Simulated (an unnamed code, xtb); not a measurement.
# Ranking isomers of C5H3Cl3

3 gas-phase structures of C5H3Cl3, from a drawn sample of its isomers (lower ones may exist). Each was relaxed with GFN2-xTB; where two conformers were screened, the lower at r2SCAN-D4/def2-SVP is listed:

A. `ClC1=C[C@H](Cl)C(Cl)=C1`, a singlet
B. `C#C/C=C/C(Cl)(Cl)Cl`, a singlet
C. `C#C/C=C(/Cl)C(Cl)Cl`, a singlet

Estimate their order in r2SCAN-D4/def2-SVP energy at these geometries, lowest first.

Calculated order at r2SCAN-D4/def2-SVP: A (0.000), C (1.622), B (1.861) eV.

Energies above the lowest of each column, in eV; the last columns are at PBE0-D3(BJ)/def2-SVP geometries:

```
structure  GFN2-xTB  HF/STO-3G  r2SCAN-D4/def2-SVP  PBE0-D3(BJ)/def2-SVP  CCSD(T)/def2-SVP + ΔMP2/def2-TZVPP
        A     0.000      0.000               0.000                 0.000                               0.000
        C     1.722      2.124               1.622                 1.736                               1.432
        B     1.878      2.427               1.861                 1.994                               1.694
```

Every level run on A puts it lowest or level with the lowest. Flexible structures stand in one conformer each, not always the lowest. ΔMP2 is the change of the MP2 energy from the smaller to the larger basis.

Programs: unnamed code, xtb 6.7.1.

Wall time of the runs with 11 atoms in the input: unnamed code (15 runs), 0.24 to 26 s each. They ran on 4 threads of Arm Neoverse V1. The times give a sense of scale. The hosts were shared, and the unnamed code was a development build.
